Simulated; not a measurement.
Results of a calculation; reference values are marked as such.
Lv I, 116 electrons, occupied as [Rn] 5f14 6d10 7s2 7p4 (a chosen configuration; the ground configuration is not known). Code: a radial shooting solver on a logarithmic mesh with Libxc functionals. Model: scalar-relativistic Kohn-Sham, PBE, spin-polarised, spherical densities, finite nucleus; open shells are filled with parallel spins first (spin-orbit coupling, left out, can overturn this in heavy ions); Fermi nuclear charge, rms radius 6.12 fm (estimated from 0.836 A^(1/3) + 0.57 fm).

Unscreened Slater integrals over Kohn-Sham orbitals (hartree). They are taken over the spin-up orbitals.

integral,value
"F0(7p,7p)",0.29947
"F2(7p,7p)",0.16143
"F0(7p,7s)",0.35013
"G1(7p,7s)",0.16376
"F0(7p,6d)",0.36968
"F2(7p,6d)",0.12209
"G1(7p,6d)",0.050136
"G3(7p,6d)",0.040811
"F0(7s,7s)",0.45829
"F0(7s,6d)",0.51842
"G2(7s,6d)",0.17187
"F0(6d,6d)",0.63984
"F2(6d,6d)",0.34364
"F4(6d,6d)",0.23273

Derived for the open shells (J is the average intra-shell exchange parameter used in DFT+U). 7p: J = F2/5 = 0.03229 hartree.

The calculation behind this took 0.51 s (wall time) on one thread (processor not recorded).
